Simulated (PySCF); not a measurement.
BBr₂, charge +1, singlet, geometry from GFN2-xTB (a state made from the parent by changing its charge); B3LYP/def2-SVP in PySCF.

The PySCF input:
```python
from pyscf import gto, scf, dft

mol = gto.M(
    atom='''
Br   -0.00000000   -0.00000000   -1.74081997
B     0.00000000    0.00000000    0.00000000
Br    0.00000000    0.00000000    1.74081997
''',
    basis='def2-svp',
    charge=1,
    verbose=4,
)

mf = dft.RKS(mol)
mf.xc = 'b3lyp'
mf.diis = False
mf.damp = 0.3
mf.diis_start_cycle = 200
mf.max_cycle = 150
mf.kernel()
```

Problem. What does PySCF print? Leave out banner, timings and long lists.

Solution. 
```
PySCF version 2.14.0

[INPUT] verbose = 4
[INPUT] num. atoms = 3
[INPUT] num. electrons = 74
[INPUT] charge = 1
[INPUT] spin (= nelec alpha-beta = 2S) = 0
[INPUT] symmetry False subgroup None
[INPUT] Mole.unit = angstrom
[INPUT] Symbol           X                Y                Z      unit          X                Y                Z       unit  Magmom
[...]
nuclear repulsion = 292.582274036355
number of shells = 30
number of NR pGTOs = 172
number of NR cGTOs = 78
basis = def2-svp
ecp = {}

******** <class 'pyscf.dft.rks.RKS'> ********
method = RKS
initial guess = minao
damping factor = 0.3
level_shift factor = 0
DIIS disabled
SCF conv_tol = 1e-09
SCF conv_tol_grad = None
SCF max_cycles = 150
direct_scf = True
direct_scf_tol = 1e-13
XC library pyscf.dft.libxc version 7.1.2
    S. Lehtola, C. Steigemann, M. J. T. Oliveira, and M. A. L. Marques,  SoftwareX 7, 1–5 (2018)
XC functionals = b3lyp
    P. J. Stephens, F. J. Devlin, C. F. Chabalowski, and M. J. Frisch,  J. Phys. Chem. 98, 11623 (1994)
radial grids:
    Treutler-Ahlrichs [JCP 102, 346 (1995); DOI:10.1063/1.469408] (M4) radial grids

becke partition: Becke, JCP 88, 2547 (1988); DOI:10.1063/1.454033
pruning grids: <function nwchem_prune>
grids dens level: 3
symmetrized grids: False
atomic radii adjust function: <function treutler_atomic_radii_adjust>
small_rho_cutoff = 0
Set gradient conv threshold to 3.16228e-05
Initial guess from minao.
tot grids = 54896
init E= -5171.00439826955
[...]
cycle= 1 E= -5172.27205619967  delta_E= -1.27  |g|= 0.331  |ddm|= 2.38
[...]
cycle= 2 E= -5172.28198534994  delta_E= -0.00993  |g|= 0.254  |ddm|= 0.627
[...]
cycle= 3 E= -5172.28063703365  delta_E= 0.00135  |g|= 0.26  |ddm|= 0.543
[...]
cycle= 4 E= -5172.2766800519  delta_E= 0.00396  |g|= 0.294  |ddm|= 0.579
[...]
cycle= 5 E= -5172.27451921641  delta_E= 0.00216  |g|=  0.3  |ddm|= 0.622
[...]
cycle= 6 E= -5172.26942645667  delta_E= 0.00509  |g|= 0.335  |ddm|= 0.661
[...]
cycle= 7 E= -5172.26696341377  delta_E= 0.00246  |g|= 0.338  |ddm|= 0.703
[...]
cycle= 8 E= -5172.26036602425  delta_E= 0.0066  |g|= 0.379  |ddm|= 0.746
[...]
cycle= 9 E= -5172.25760887472  delta_E= 0.00276  |g|= 0.379  |ddm|= 0.791
[...]
cycle= 10 E= -5172.24909238946  delta_E= 0.00852  |g|= 0.427  |ddm|= 0.839
[...]
cycle= 11 E= -5172.24613111008  delta_E= 0.00296  |g|= 0.424  |ddm|= 0.888
[...]
cycle= 12 E= -5172.23521816431  delta_E= 0.0109  |g|= 0.48  |ddm|= 0.941
[...]
cycle= 13 E= -5172.23223170102  delta_E= 0.00299  |g|= 0.473  |ddm|= 0.994
[...]
cycle= 14 E= -5172.21838277072  delta_E= 0.0138  |g|= 0.538  |ddm|= 1.05
[...]
cycle= 15 E= -5172.21566594748  delta_E= 0.00272  |g|= 0.524  |ddm|= 1.11
[...]
cycle= 16 E= -5172.19830145289  delta_E= 0.0174  |g|=  0.6  |ddm|= 1.17
[...]
cycle= 17 E= -5172.19629150832  delta_E= 0.00201  |g|= 0.578  |ddm|= 1.23
[...]
cycle= 18 E= -5172.17483155448  delta_E= 0.0215  |g|= 0.666  |ddm|= 1.29
[...]
cycle= 19 E= -5172.1741234196  delta_E= 0.000708  |g|= 0.634  |ddm|= 1.35
[...]
cycle= 20 E= -5172.1480433607  delta_E= 0.0261  |g|= 0.734  |ddm|= 1.42
[...]
cycle= 21 E= -5172.14938284891  delta_E= -0.00134  |g|= 0.691  |ddm|= 1.48
[...]
cycle= 22 E= -5172.11827754098  delta_E= 0.0311  |g|= 0.803  |ddm|= 1.55
[...]
cycle= 23 E= -5172.12252351483  delta_E= -0.00425  |g|= 0.747  |ddm|= 1.61
[...]
cycle= 24 E= -5172.08616695719  delta_E= 0.0364  |g|= 0.871  |ddm|= 1.67
[...]
cycle= 25 E= -5172.0942203685  delta_E= -0.00805  |g|= 0.802  |ddm|= 1.73
[...]
cycle= 26 E= -5172.05260449416  delta_E= 0.0416  |g|= 0.938  |ddm|=  1.8
[...]
cycle= 27 E= -5172.06531316291  delta_E= -0.0127  |g|= 0.854  |ddm|= 1.85
[...]
cycle= 28 E= -5172.01865302819  delta_E= 0.0467  |g|=    1  |ddm|= 1.91
[...]
cycle= 29 E= -5172.0367117604  delta_E= -0.0181  |g|= 0.902  |ddm|= 1.97
[...]
cycle= 30 E= -5171.9854142459  delta_E= 0.0513  |g|= 1.06  |ddm|= 2.02
[...]
cycle= 31 E= -5172.00928444606  delta_E= -0.0239  |g|= 0.945  |ddm|= 2.07
[...]
cycle= 32 E= -5171.95388944484  delta_E= 0.0554  |g|= 1.11  |ddm|= 2.12
[...]
cycle= 33 E= -5171.98375735019  delta_E= -0.0299  |g|= 0.984  |ddm|= 2.16
[...]
cycle= 34 E= -5171.92486817998  delta_E= 0.0589  |g|= 1.16  |ddm|=  2.2
[...]
cycle= 35 E= -5171.96064832881  delta_E= -0.0358  |g|= 1.02  |ddm|= 2.24
[...]
cycle= 36 E= -5171.89886831777  delta_E= 0.0618  |g|=  1.2  |ddm|= 2.28
[...]
cycle= 37 E= -5171.9402452105  delta_E= -0.0414  |g|= 1.05  |ddm|= 2.31
[...]
cycle= 38 E= -5171.87613141583  delta_E= 0.0641  |g|= 1.23  |ddm|= 2.34
[...]
cycle= 39 E= -5171.92262366313  delta_E= -0.0465  |g|= 1.07  |ddm|= 2.36
[...]
cycle= 40 E= -5171.85666079459  delta_E= 0.066  |g|= 1.26  |ddm|= 2.39
[...]
cycle= 41 E= -5171.90769063737  delta_E= -0.051  |g|= 1.09  |ddm|= 2.41
[...]
cycle= 42 E= -5171.84028229055  delta_E= 0.0674  |g|= 1.28  |ddm|= 2.43
[...]
cycle= 43 E= -5171.89523746151  delta_E= -0.055  |g|= 1.11  |ddm|= 2.45
[...]
cycle= 44 E= -5171.8267091339  delta_E= 0.0685  |g|=  1.3  |ddm|= 2.47
[...]
cycle= 45 E= -5171.88499016645  delta_E= -0.0583  |g|= 1.12  |ddm|= 2.48
[...]
cycle= 46 E= -5171.81559859243  delta_E= 0.0694  |g|= 1.32  |ddm|=  2.5
[...]
cycle= 47 E= -5171.87665007885  delta_E= -0.0611  |g|= 1.13  |ddm|= 2.51
[...]
cycle= 48 E= -5171.80659481208  delta_E= 0.0701  |g|= 1.33  |ddm|= 2.52
[...]
cycle= 49 E= -5171.86992253104  delta_E= -0.0633  |g|= 1.14  |ddm|= 2.53
[...]
cycle= 50 E= -5171.79935731401  delta_E= 0.0706  |g|= 1.34  |ddm|= 2.54
[...]
cycle= 51 E= -5171.86453461823  delta_E= -0.0652  |g|= 1.15  |ddm|= 2.55
[...]
cycle= 52 E= -5171.79357735419  delta_E= 0.071  |g|= 1.35  |ddm|= 2.55
[...]
cycle= 53 E= -5171.86024433464  delta_E= -0.0667  |g|= 1.15  |ddm|= 2.56
[...]
cycle= 54 E= -5171.78898528999  delta_E= 0.0713  |g|= 1.35  |ddm|= 2.56
[...]
cycle= 55 E= -5171.85684367158  delta_E= -0.0679  |g|= 1.16  |ddm|= 2.57
[...]
cycle= 56 E= -5171.7853519681  delta_E= 0.0715  |g|= 1.36  |ddm|= 2.57
[...]
cycle= 57 E= -5171.85415791564  delta_E= -0.0688  |g|= 1.16  |ddm|= 2.58
[...]
[...]
[...]
cycle= 76 E= -5171.77323880723  delta_E= 0.0722  |g|= 1.38  |ddm|=  2.6
[...]
cycle= 77 E= -5171.8452348372  delta_E= -0.072  |g|= 1.17  |ddm|=  2.6
[...]
cycle= 78 E= -5171.77299246122  delta_E= 0.0722  |g|= 1.38  |ddm|=  2.6
[...]
cycle= 79 E= -5171.8450538584  delta_E= -0.0721  |g|= 1.17  |ddm|=  2.6
[...]
cycle= 80 E= -5171.77280031241  delta_E= 0.0723  |g|= 1.38  |ddm|=  2.6
[...]
cycle= 81 E= -5171.84491270924  delta_E= -0.0721  |g|= 1.17  |ddm|=  2.6
[...]
cycle= 82 E= -5171.77265046286  delta_E= 0.0723  |g|= 1.38  |ddm|=  2.6
[...]
cycle= 83 E= -5171.84480264055  delta_E= -0.0722  |g|= 1.17  |ddm|=  2.6
[...]
cycle= 84 E= -5171.77253361649  delta_E= 0.0723  |g|= 1.38  |ddm|=  2.6
[...]
cycle= 85 E= -5171.84471681862  delta_E= -0.0722  |g|= 1.17  |ddm|=  2.6
[...]
cycle= 86 E= -5171.77244251407  delta_E= 0.0723  |g|= 1.38  |ddm|=  2.6
[...]
cycle= 87 E= -5171.84464990825  delta_E= -0.0722  |g|= 1.17  |ddm|=  2.6
[...]
cycle= 88 E= -5171.77237148939  delta_E= 0.0723  |g|= 1.38  |ddm|= 2.61
[...]
cycle= 89 E= -5171.84459774588  delta_E= -0.0722  |g|= 1.17  |ddm|= 2.61
[...]
cycle= 90 E= -5171.77231612111  delta_E= 0.0723  |g|= 1.38  |ddm|= 2.61
[...]
cycle= 91 E= -5171.84455708307  delta_E= -0.0722  |g|= 1.17  |ddm|= 2.61
[...]
cycle= 92 E= -5171.77227296009  delta_E= 0.0723  |g|= 1.38  |ddm|= 2.61
[...]
cycle= 93 E= -5171.84452538605  delta_E= -0.0723  |g|= 1.17  |ddm|= 2.61
[...]
cycle= 94 E= -5171.77223931627  delta_E= 0.0723  |g|= 1.38  |ddm|= 2.61
[...]
cycle= 95 E= -5171.84450067878  delta_E= -0.0723  |g|= 1.17  |ddm|= 2.61
[...]
cycle= 96 E= -5171.77221309183  delta_E= 0.0723  |g|= 1.38  |ddm|= 2.61
[...]
cycle= 97 E= -5171.84448142038  delta_E= -0.0723  |g|= 1.17  |ddm|= 2.61
[...]
cycle= 98 E= -5171.77219265108  delta_E= 0.0723  |g|= 1.38  |ddm|= 2.61
[...]
cycle= 99 E= -5171.84446640949  delta_E= -0.0723  |g|= 1.17  |ddm|= 2.61
[...]
cycle= 100 E= -5171.77217671873  delta_E= 0.0723  |g|= 1.38  |ddm|= 2.61
[...]
cycle= 101 E= -5171.8444547095  delta_E= -0.0723  |g|= 1.17  |ddm|= 2.61
[...]
cycle= 102 E= -5171.77216430061  delta_E= 0.0723  |g|= 1.38  |ddm|= 2.61
[...]
cycle= 103 E= -5171.84444559024  delta_E= -0.0723  |g|= 1.17  |ddm|= 2.61
[...]
cycle= 104 E= -5171.77215462168  delta_E= 0.0723  |g|= 1.38  |ddm|= 2.61
[...]
cycle= 105 E= -5171.84443848254  delta_E= -0.0723  |g|= 1.17  |ddm|= 2.61
[...]
cycle= 106 E= -5171.77214707778  delta_E= 0.0723  |g|= 1.38  |ddm|= 2.61
[...]
cycle= 107 E= -5171.84443294273  delta_E= -0.0723  |g|= 1.17  |ddm|= 2.61
[...]
cycle= 108 E= -5171.77214119801  delta_E= 0.0723  |g|= 1.38  |ddm|= 2.61
[...]
cycle= 109 E= -5171.84442862495  delta_E= -0.0723  |g|= 1.17  |ddm|= 2.61
[...]
cycle= 110 E= -5171.77213661528  delta_E= 0.0723  |g|= 1.38  |ddm|= 2.61
[...]
cycle= 111 E= -5171.84442525968  delta_E= -0.0723  |g|= 1.17  |ddm|= 2.61
[...]
cycle= 112 E= -5171.77213304351  delta_E= 0.0723  |g|= 1.38  |ddm|= 2.61
[...]
cycle= 113 E= -5171.84442263677  delta_E= -0.0723  |g|= 1.17  |ddm|= 2.61
[...]
cycle= 114 E= -5171.77213025966  delta_E= 0.0723  |g|= 1.38  |ddm|= 2.61
[...]
cycle= 115 E= -5171.84442059249  delta_E= -0.0723  |g|= 1.17  |ddm|= 2.61
[...]
cycle= 116 E= -5171.77212808995  delta_E= 0.0723  |g|= 1.38  |ddm|= 2.61
[...]
cycle= 117 E= -5171.84441899919  delta_E= -0.0723  |g|= 1.17  |ddm|= 2.61
[...]
cycle= 118 E= -5171.77212639888  delta_E= 0.0723  |g|= 1.38  |ddm|= 2.61
[...]
cycle= 119 E= -5171.84441775738  delta_E= -0.0723  |g|= 1.17  |ddm|= 2.61
[...]
cycle= 120 E= -5171.77212508087  delta_E= 0.0723  |g|= 1.38  |ddm|= 2.61
[...]
cycle= 121 E= -5171.84441678952  delta_E= -0.0723  |g|= 1.17  |ddm|= 2.61
[...]
cycle= 122 E= -5171.77212405364  delta_E= 0.0723  |g|= 1.38  |ddm|= 2.61
[...]
cycle= 123 E= -5171.84441603518  delta_E= -0.0723  |g|= 1.17  |ddm|= 2.61
[...]
cycle= 124 E= -5171.77212325299  delta_E= 0.0723  |g|= 1.38  |ddm|= 2.61
[...]
cycle= 125 E= -5171.84441544724  delta_E= -0.0723  |g|= 1.17  |ddm|= 2.61
[...]
cycle= 126 E= -5171.772122629  delta_E= 0.0723  |g|= 1.38  |ddm|= 2.61
[...]
cycle= 127 E= -5171.84441498904  delta_E= -0.0723  |g|= 1.17  |ddm|= 2.61
[...]
cycle= 128 E= -5171.77212214266  delta_E= 0.0723  |g|= 1.38  |ddm|= 2.61
[...]
cycle= 129 E= -5171.84441463188  delta_E= -0.0723  |g|= 1.17  |ddm|= 2.61
[...]
cycle= 130 E= -5171.77212176361  delta_E= 0.0723  |g|= 1.38  |ddm|= 2.61
[...]
cycle= 131 E= -5171.84441435353  delta_E= -0.0723  |g|= 1.17  |ddm|= 2.61
[...]
cycle= 132 E= -5171.77212146818  delta_E= 0.0723  |g|= 1.38  |ddm|= 2.61
[...]
cycle= 133 E= -5171.84441413658  delta_E= -0.0723  |g|= 1.17  |ddm|= 2.61
[...]
cycle= 134 E= -5171.77212123792  delta_E= 0.0723  |g|= 1.38  |ddm|= 2.61
[...]
cycle= 135 E= -5171.8444139675  delta_E= -0.0723  |g|= 1.17  |ddm|= 2.61
[...]
cycle= 136 E= -5171.77212105847  delta_E= 0.0723  |g|= 1.38  |ddm|= 2.61
[...]
cycle= 137 E= -5171.84441383573  delta_E= -0.0723  |g|= 1.17  |ddm|= 2.61
[...]
cycle= 138 E= -5171.77212091859  delta_E= 0.0723  |g|= 1.38  |ddm|= 2.61
[...]
cycle= 139 E= -5171.84441373301  delta_E= -0.0723  |g|= 1.17  |ddm|= 2.61
[...]
cycle= 140 E= -5171.77212080958  delta_E= 0.0723  |g|= 1.38  |ddm|= 2.61
[...]
cycle= 141 E= -5171.84441365296  delta_E= -0.0723  |g|= 1.17  |ddm|= 2.61
[...]
cycle= 142 E= -5171.77212072462  delta_E= 0.0723  |g|= 1.38  |ddm|= 2.61
[...]
cycle= 143 E= -5171.84441359057  delta_E= -0.0723  |g|= 1.17  |ddm|= 2.61
[...]
cycle= 144 E= -5171.7721206584  delta_E= 0.0723  |g|= 1.38  |ddm|= 2.61
[...]
cycle= 145 E= -5171.84441354193  delta_E= -0.0723  |g|= 1.17  |ddm|= 2.61
[...]
cycle= 146 E= -5171.7721206068  delta_E= 0.0723  |g|= 1.38  |ddm|= 2.61
[...]
cycle= 147 E= -5171.84441350403  delta_E= -0.0723  |g|= 1.17  |ddm|= 2.61
[...]
cycle= 148 E= -5171.77212056657  delta_E= 0.0723  |g|= 1.38  |ddm|= 2.61
[...]
cycle= 149 E= -5171.84441347451  delta_E= -0.0723  |g|= 1.17  |ddm|= 2.61
[...]
cycle= 150 E= -5171.77212053522  delta_E= 0.0723  |g|= 1.38  |ddm|= 2.61
SCF not converged.
SCF energy = -5171.77212053522
```

The run did not converge; its last values are not results.
